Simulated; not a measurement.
Someone proposes this structure and relaxes it. In(Me)3 (intended: SMILES [CH3][In]([CH3])[CH3]), torsions set: C2-In1-C6-H7 = 120 deg, C2-In1-C10-H11 = 90 deg.

```xyz
13

In    -0.0080     0.0046     0.0090
C     -1.5431    -1.6162    -0.2374
H     -1.2326    -2.3204    -1.0089
H     -2.4973    -1.1791    -0.5305
H     -1.6729    -2.1601     0.6974
C     -0.1522     1.8863    -1.2042
H     -0.2473     2.7548    -0.5528
H     -1.0288     1.8389    -1.8493
H      0.7384     2.0041    -1.8207
C      1.6965    -0.2688     1.4433
H      2.5410    -0.7323     0.9351
H      1.3981    -0.9073     2.2746
H      2.0084     0.6958     1.8441
```
Charge 0, spin multiplicity 1.

Where does a relaxation with PBE/def2-TZVP with def2 ECPs, restricted take it?

After 20 energy evaluations the energy has fallen by 1.51 kcal/mol and the intended bonds are there. The end point (C1): not proven a minimum (small imaginary modes left: 17i and 9i cm⁻¹). The set torsions now read 108, 84°.

Final geometry:
```xyz
13

In    -0.0131     0.0030     0.0078
C     -1.5172    -1.5683    -0.2083
H     -1.2395    -2.2181    -1.0518
H     -2.5041    -1.1379    -0.4242
H     -1.5796    -2.1880     0.6955
C     -0.1507     1.8327    -1.1806
H     -0.4395     2.6694    -0.5271
H     -0.8964     1.7400    -1.9802
H      0.8257     2.0762    -1.6221
C      1.6541    -0.2603     1.3976
H      2.4539    -0.8267     0.8972
H      1.3407    -0.8289     2.2831
H      2.0659     0.7072     1.7128
```

Bonds are judged by distance (1.2 times the sum of covalent radii, 1.32 for bridging hydrogen, 1.5 where pieces are held stiffly; atoms across a flat four-ring of two O, N, S or halogen bridges, and doubly bridged s-block atoms, are not joined).
